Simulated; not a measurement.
Results of a calculation; reference values are marked as such.
Ionisation ladder of americium, from Am88+ to Am94+. Each ion is in the ground configuration listed by NIST, and IE = E(next ion) - E(this ion), with E = 0 for the bare nucleus. Code: a radial shooting solver on a logarithmic mesh with Libxc functionals. Model: scalar-relativistic Kohn-Sham, LDA (Slater exchange, VWN5 correlation), spin-polarised, spherical densities, finite nucleus; open shells are filled with parallel spins first (spin-orbit coupling, left out, can overturn this in heavy ions); Fermi nuclear charge, rms radius 5.9048 fm.

| species | configuration | E (hartree) | IE, Delta-SCF (eV) | -e(HOMO) (eV) | HOMO | <r> HOMO (bohr) | IE, NIST (eV) | kind | error (eV) |
|---|---|---|---|---|---|---|---|---|---|
| Am88+ | [He] 2s2 2p3 | -16318.8639 | 29763 | 29546 | 2p up | 0.0496 | 28500 | theory | +1263.3 |
| Am89+ | [He] 2s2 2p2 | -15225.0832 | 30222 | 30006 | 2p up | 0.0494 | 33700 | theory | -3478.2 |
| Am90+ | [He] 2s2 2p1 | -14114.4524 | 30671 | 30460 | 2p up | 0.0492 | 34300 | theory | -3628.8 |
| Am91+ | [He] 2s2 | -12987.3072 | 35153 | 34979 | 2s | 0.0528 | 35100 | theory | +53.5 |
| Am92+ | [He] 2s1 | -11695.4410 | 35628 | 35449 | 2s up | 0.0526 | 35549 | theory | +78.8 |
| Am93+ | [He] | -10386.1294 | 140300 | 139583 | 1s | 0.0130 | 139770 | theory | +530.2 |
| Am94+ | 1s1 | -5230.2123 | 142321 | 141600 | 1s up | 0.0129 | 142154 | theory | +167.8 |

Reference values: NIST Atomic Spectra Database (exp. = measured, semi-emp. = semi-empirical, theory = theoretical value adopted there). Errors are taken from the NIST values before rounding. The ionisation energy per charge of the ion left behind rises most, in proportion, at Am93+ ([He]), from 383.10 to 1492.5 eV. Open shells are spherical and high-spin; term and fine-structure splittings are not resolved. Spin-orbit splitting is averaged out at the scalar-relativistic level.

Timing: 7 timed runs behind this took 0.02 to 0.06 s of wall time each (median 0.04 s), on one thread (processor not recorded).
